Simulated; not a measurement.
Task: These are the eigenvalues of the occupied orbitals of an atom or ion with whole-number occupations (hartree). Calculated with a radial shooting solver on a logarithmic mesh with Libxc functionals: non-relativistic Kohn-Sham, LB94 model potential, spin-polarised, spherical densities, point nucleus.

| orbital | eigenvalue |
|---|---|
| 1s down | -4864.512 |
| 1s up | -4863.996 |
| 2s up | -1181.290 |
| 2s down | -1179.025 |
| 2p up | -1171.946 |

Which element is it, and in what charge state? The configuration may be excited. Open shells, if any, are filled with parallel spins first.

Result: Z = 100, fermium, charge +95: Fm95+ in [He] 2s2 2p1. The list shows which subshells hold electrons but not how many an open one holds; the 1s level, -4864.5 hartree, gives Z - s = 98.6 by -(Z - s)^2/2, which with screening narrows Z to a few neighbours, and the depths of the outer levels then fix element, charge and occupations together.

Timing: the run behind this took 0.07 s of wall time on one thread (processor not recorded).
